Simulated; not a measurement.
All-electron atom: Rb VII in [Ar] 3d10 4s2 4p1.

Method: scalar-relativistic Kohn-Sham, PBE, spin-polarised, spherical densities, point nucleus; open shells are filled with parallel spins first (spin-orbit coupling, left out, can overturn this in heavy ions); computed with a radial shooting solver on a logarithmic mesh with Libxc functionals.

Energy parts (hartree):
| part | energy |
|---|---|
| total | -2971.08267 |
| kinetic | 3043.26889 |
| electron-nucleus | -7058.15006 |
| Hartree | 1141.78902 |
| exchange-correlation | -97.99053 |

Orbitals (lengths in bohr, moments of r in powers of bohr; r(90%) holds 90 % of the orbital's charge):
[
 {"orbital": "1s up", "occ.": "1", "eigenvalue (hartree)": "-555.9075", "<r^2>": "0.002187", "<1/r>": "37.88", "r(90%)": "0.0721"},
 {"orbital": "1s down", "occ.": "1", "eigenvalue (hartree)": "-555.9026", "<r^2>": "0.002187", "<1/r>": "37.88", "r(90%)": "0.0721"},
 {"orbital": "2s up", "occ.": "1", "eigenvalue (hartree)": "-77.15252", "<r^2>": "0.03727", "<1/r>": "8.435", "r(90%)": "0.275"},
 {"orbital": "2s down", "occ.": "1", "eigenvalue (hartree)": "-77.14985", "<r^2>": "0.03727", "<1/r>": "8.435", "r(90%)": "0.275"},
 {"orbital": "2p up", "occ.": "3", "eigenvalue (hartree)": "-68.78416", "<r^2>": "0.02941", "<1/r>": "8.242", "r(90%)": "0.253"},
 {"orbital": "2p down", "occ.": "3", "eigenvalue (hartree)": "-68.77954", "<r^2>": "0.02941", "<1/r>": "8.242", "r(90%)": "0.253"},
 {"orbital": "3s up", "occ.": "1", "eigenvalue (hartree)": "-14.23835", "<r^2>": "0.2979", "<1/r>": "2.814", "r(90%)": "0.756"},
 {"orbital": "3s down", "occ.": "1", "eigenvalue (hartree)": "-14.23159", "<r^2>": "0.2977", "<1/r>": "2.814", "r(90%)": "0.756"},
 {"orbital": "3p up", "occ.": "3", "eigenvalue (hartree)": "-11.54941", "<r^2>": "0.3120", "<1/r>": "2.662", "r(90%)": "0.786"},
 {"orbital": "3p down", "occ.": "3", "eigenvalue (hartree)": "-11.54165", "<r^2>": "0.3116", "<1/r>": "2.663", "r(90%)": "0.785"},
 {"orbital": "3d up", "occ.": "5", "eigenvalue (hartree)": "-7.09975", "<r^2>": "0.3292", "<1/r>": "2.406", "r(90%)": "0.844"},
 {"orbital": "3d down", "occ.": "5", "eigenvalue (hartree)": "-7.09050", "<r^2>": "0.3277", "<1/r>": "2.409", "r(90%)": "0.841"},
 {"orbital": "4s up", "occ.": "1", "eigenvalue (hartree)": "-4.04809", "<r^2>": "1.908", "<1/r>": "1.035", "r(90%)": "1.87"},
 {"orbital": "4s down", "occ.": "1", "eigenvalue (hartree)": "-3.98332", "<r^2>": "1.908", "<1/r>": "1.037", "r(90%)": "1.88"},
 {"orbital": "4p up", "occ.": "1", "eigenvalue (hartree)": "-3.33902", "<r^2>": "2.283", "<1/r>": "0.9367", "r(90%)": "2.06"},
 {"orbital": "4p down", "occ.": "0", "eigenvalue (hartree)": "-3.27362", "<r^2>": "2.293", "<1/r>": "0.9366", "r(90%)": "2.07"}
]

The highest occupied level is 4p up at -90.859 eV. Summed over all electrons, <r^2> = 12.10 bohr^2, which gives a Langevin (diamagnetic) susceptibility term of -9.59 x 10^-6 cm^3/mol. The density falls to 0.001 e/bohr^3 at r = 2.68 bohr. Spin moment in Bohr magnetons: 1.

The calculation behind this took 0.18 s on one thread (processor not recorded).
